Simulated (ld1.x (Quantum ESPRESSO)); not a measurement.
# As (Z = 33): PAW pseudisation with LDA (PZ), scalar-relativistic reference atom.

```
Element                 : arsenic
Generator               : ld1.x (Quantum ESPRESSO) 7.5
Type                    : PAW
Functional              : LDA (PZ)
Relativity              : scalar-relativistic
Frozen core             : [Ne]
Valence charge          : 23
Reference configuration : 3s2 3p6 3d10 4s1.5 4p3.5
Partial waves           : 3s (bound): rcut 0.80, rcutus 0.85 bohr; 4s (bound): rcut 0.80, rcutus 0.85 bohr; 3p (bound): rcut 0.90, rcutus 1.05 bohr; 4p (bound): rcut 0.90, rcutus 1.05 bohr; 3d (bound): rcut 0.95, rcutus 1.35 bohr; 3d channel at -2.65 Ry: rcut 0.95, rcutus 1.35 bohr; 4f channel at 0.35 Ry: rcut 0.95, rcutus 1.20 bohr; 4f channel at 2 Ry: rcut 0.95, rcutus 1.20 bohr
Local potential         : all-electron potential smoothed inside 1.00 bohr (lloc = -2)
Core correction         : Bessel-smoothed model core inside 0.85 bohr
Augmentation charge     : GAUSS, radius 0.80 bohr
```

All-electron outer shells of the reference configuration (LDA (PZ), scalar-relativistic, ld1.x):

```tsv
shell	level (eV)	outermost node (bohr)	outermost maximum (bohr)
2s	-1485.18	0.06	0.17
2p	-1303.82	–	0.14
3s	-190.35	0.25	0.52
3p	-134.26	0.22	0.52
3d	-41.72	–	0.47
4s	-15.16	0.73	1.59
4p	-5.67	0.78	1.95
```

Results:

```
Cutoffs needed                            : 140 Ry and 200 Ry (the cutoffs (Ry, on a coarse ladder) from which the occupation-weighted sum of valence levels, in a spherical-Bessel basis at the reference potential, stays within 10 and 1 mRy of its value at 400 Ry)
Ghost test                                : no extra level below or beside the all-electron valence levels (s, p, d, f tested) (spherical-Bessel basis up to 400 Ry, 20 bohr box)
Configuration tests                       : test run stopped at test 3 of 9 (negative rho)
Lowest eigenvalue of the overlap operator : 0.10 (p channel)
```

Generation and tests took about 2.5 s on one core of a shared server CPU.
